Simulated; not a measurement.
`[SiH3]CC=S` + `[CH3][Al]([SiH3])[BH]O` → `O[BH][Al]([SiH3])[SiH3]` + `CCC=S`  (formal exchange of groups at the Si–C bond)

Isolated molecules relaxed with PBE0-D4/def2-TZVP; ΔE leaves out vibrations. CCSD(T)/CBS is the MP2 limit (def2-TZVPP, def2-QZVPP) plus CCSD(T) − MP2 in def2-TZVPP, frozen cores. Functionals use def2-TZVPP. B3LYP here is the variant with VWN-RPA as its local correlation; programs differ in this. One conformer a species, not always the lowest.

```
             level  ΔE (eV)
          B3LYP-D4     0.29
           ωB97X-V     0.26
           ωB97M-V     0.37
               PBE     0.19
              PBE0     0.18
     HF/def2-QZVPP     0.19
    MP2/def2-QZVPP     0.39
SCS-MP2/def2-QZVPP     0.34
```

(1) What does CCSD(T)/CBS give? (Estimate.)

Largest T1 diagnostic among the species: 0.016.

Answers

(1) The calculation gave: +0.29 eV. The listed levels differ from it by 0.00, -0.03, 0.08, -0.10, -0.11, -0.10, 0.10, 0.05 eV.

The D4 term adds +0.04 eV with B3LYP and +0.02 eV with PBE0; it sums over pairs of atoms, weighted by their polarisabilities, and B3LYP, whose exchange is more repulsive, gets the larger term. In def2-TZVPP, CCSD(T) changes the Hartree–Fock value by +0.08 eV (the triples alone add +0.02 eV) and MP2 changes it by +0.19 eV.

CCSD(T)/CBS has its own doubt, a few kJ/mol and more with outer-core shells, so smaller differences from it don't rank the levels.

Wall-clock times of runs on species here (10 to 13 atoms): PBE0-D4/def2-TZVPP single point (4 runs), 3.1 to 6 s each; wB97X-V/def2-TZVPP single point (4 runs), 7.5 to 13 s each; MP2/def2-QZVPP single point (4 runs), 24 to 54 s each; PBE0-D4/def2-TZVP vibrational analysis (3 runs), 2.3 to 4.4 min each. They ran on 2 to 4 threads of various AMD EPYC, Arm Neoverse and Intel Xeon processors. The hosts were shared with other jobs. The program was a development build.
